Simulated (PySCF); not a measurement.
Work out the structure from these simulated measurements.

Elements present: C, F, H, N and Si. Monoisotopic mass: 155.0567 u.

- NMR, other nuclei: isotropic shieldings of nuclei other than C and H, by class: 234 (1 N), 336 (1 F), 412 (1 Si) ppm [GIAO PBE0/pcSseg-1]
- 1H NMR: chemical shifts (computed TMS as zero) by class: 2.67 (6 H), 2.05 (3 H), 1.76 (1 H) ppm [GIAO PBE0/pcSseg-1]
- 13C NMR: chemical shifts (computed TMS as zero) by class: 109.5 (1 C), 98.7 (1 C), 88.1 (1 C), 84.2 (1 C), 37.9 (2 C), 5.6 (1 C) ppm [GIAO PBE0/pcSseg-1]
- Dipole: 2.90 D [PBE0/pcSseg-1]
- Rotational structure: rotational constants A, B, C: 1.211, 0.763, 0.633 GHz [GFN2-xTB]

Gas-phase values; electronic properties from PySCF, density fitting. Levels stand in brackets. The structure is a single GFN2-xTB conformer in the gas phase; no vibrational or solvent corrections. GFN2-xTB frequencies show an imaginary mode (20i cm⁻¹), so this geometry is no minimum at that level. Each NMR value is the plain mean over a class of atoms that symmetry, rotation or inversion makes alike.

Q: Which formula fits the mass and the elements?

A: C7H10FNSi (calculated 155.0567). No other formula that holds each of these elements comes within 0.0003 u with a fitting electron parity and a possible valence count.

Q: What is the compound? Reason from the data.

A: Numbering: `[CH:1]#[C:2][Si@@:3]([F:4])([C:5]#[C:6][CH3:7])[N:8]([CH3:9])[CH3:10]`. Its formula, C7H10FNSi, gives 4 degrees of unsaturation: 0 rings and 4 π bonds in the structure found. 7 carbons fall into 6 classes; from least to most shielded: alkyne carbon [C6] (109.5 ppm), terminal alkyne carbon [C1] (98.7 ppm), alkyne carbon [C2] (88.1 ppm), alkyne carbon [C5] (84.2 ppm), N-methyl carbon [C9/C10] (37.9 ppm, 2 C), propargylic carbon [C7] (5.6 ppm). Hydrogen classes from least to most shielded: 6 H on 2 N-methyl carbons, C9/C10 (2.67 ppm, a mean of values up to 0.9 ppm apart in this geometry), 3 H on a propargylic carbon, C7 (2.05 ppm), 1 H on a terminal alkyne carbon, C1 (1.76 ppm). The other shieldings belong to: 234 ppm, silicon-bound nitrogen [N8]; 336 ppm, silicon-bound fluorine [F4]; 412 ppm, fluorine-bound silicon [Si3]. The optimised geometry has point group C1 and is an asymmetric top. Structure: `C#C[Si@@](F)(C#CC)N(C)C`. Computed isomers that give other values at the same levels: `C/C=C1\[SiH2][C@@H](CC#N)[C@@H]1F` (13C chemical shifts (computed TMS as zero) by class: 154.2 (1 C), 142.1 (1 C), 124.5 (1 C), 98.9 (1 C), 34.0 (1 C), 24.4 (1 C), 19.8 (1 C) ppm); `CC(C)[C@]1(F)[SiH2]C=C1C#N` (13C chemical shifts (computed TMS as zero) by class: 167.1 (1 C), 149.2 (1 C), 118.3 (1 C), 113.0 (1 C), 36.0 (1 C), 22.1 (1 C), 20.1 (1 C) ppm); `C/N=C\C#C[C@@]1([SiH3])C[C@H]1F` (13C chemical shifts (computed TMS as zero) by class: 147.1 (1 C), 106.4 (1 C), 79.1 (1 C), 75.8 (1 C), 46.7 (1 C), 22.5 (1 C), 3.9 (1 C) ppm). The assignments are read from this structure; whether some other isomer fits the data as well wasn't checked. The mirror image fits equally.

Conformer computed: `[CH:1]#[C:2][Si@@:3]([F:4])([C:5]#[C:6][CH3:7])[N:8]([CH3:9])[CH3:10]`: C2–Si3–N8–C9 154°.

Cost: 4 timed runs behind this (PBE0/pcSseg-1 NMR shielding; inputs of 20 atoms) needed 52 s to 1.9 min of wall time each, on one thread of various Arm Neoverse processors. The hosts were shared with other jobs, which can slow a run.
